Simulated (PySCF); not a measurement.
# Ionisation energy of Lr¹⁰⁰⁺ by level of theory

Lr¹⁰⁰⁺ [He] 2s1 (2S) → Lr¹⁰¹⁺ 1s2 (1S), as a difference of total energies. Computed with PySCF 2.14 in an even-tempered Gaussian basis (17 s from 100 bohr⁻², ratio 2.2; 8 p from 150 bohr⁻², ratio 2.4; 5 d from 460 bohr⁻², ratio 2.4; 5 f from 690 bohr⁻², ratio 2.4; 4 g from 1000 bohr⁻², ratio 2.4), with scalar relativity by spin-free X2C-1e. Correlated levels: nothing frozen; virtual orbitals above 40 to 60 times the deepest correlated orbital energy dropped. The calculations carry no spin-orbit coupling.

```
             method  ionisation energy (eV)
                UHF                 43808.0
                LDA                 43782.8
                PBE                 43827.2
               PBE0                 43822.5
             r2SCAN                 43806.0
               TPSS                 43822.1
MP2 (all electrons)                 43808.4
```

Task: Estimate what r2SCAN0 gives.

Result: 43806.7 eV, closest to r2SCAN among the rows shown.

Task: Estimate what SCS-MP2 (all electrons) gives.

Result: 43808.4 eV, closest to MP2 (all electrons) among the rows shown.

For this ion Breit and QED terms and the two-electron picture change, all absent here, outweigh the differences among the correlated methods.

For comparison: 43759 ± 6 eV (theoretical estimate listed by NIST; NIST Atomic Spectra Database, ionization energies).
